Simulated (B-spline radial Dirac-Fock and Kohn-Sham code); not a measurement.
## X-ray scattering factor of Nd

System: neutral neodymium in the configuration [Xe] 4f3 5d1 6s2 (not the ground configuration).

Calculated with an atomic code on a B-spline grid, using Dirac-Fock densities. f₀ is the Fourier transform of the spherical electron density, S the Waller-Hartree incoherent function, and s = sin θ/λ.

| s (Å⁻¹) | f₀ | S |
| --- | --- | --- |
| 0 | 60.000 | 0.000 |
| 0.05 | 58.444 | 2.054 |
| 0.1 | 55.167 | 4.991 |
| 0.15 | 51.698 | 7.625 |
| 0.2 | 48.312 | 10.186 |
| 0.25 | 45.040 | 12.579 |
| 0.3 | 41.980 | 14.830 |
| 0.35 | 39.204 | 16.926 |
| 0.4 | 36.723 | 18.821 |
| 0.45 | 34.503 | 20.502 |
| 0.5 | 32.494 | 22.003 |
| 0.6 | 28.959 | 24.666 |
| 0.7 | 25.934 | 27.087 |
| 0.8 | 23.371 | 29.352 |
| 0.9 | 21.254 | 31.473 |
| 1 | 19.540 | 33.447 |
| 1.1 | 18.154 | 35.261 |
| 1.2 | 17.010 | 36.900 |
| 1.4 | 15.140 | 39.653 |
| 1.6 | 13.501 | 41.818 |
| 1.8 | 11.944 | 43.581 |
| 2 | 10.485 | 45.082 |
| 2.5 | 7.609 | 48.096 |
| 3 | 5.958 | 50.377 |
| 3.5 | 5.082 | 52.140 |
| 4 | 4.512 | 53.529 |
| 5 | 3.542 | 55.523 |
| 6 | 2.688 | 56.788 |

f₀ starts at the number of electrons, 60, and has fallen to half at s ≈ 0.57 Å⁻¹. The sum of ⟨r²⟩ over the electrons is 94.25 bohr². It fixes the forward electron scattering factor, f_e(0) = (a₀/3)Σ⟨r²⟩ = 16.625 Å.
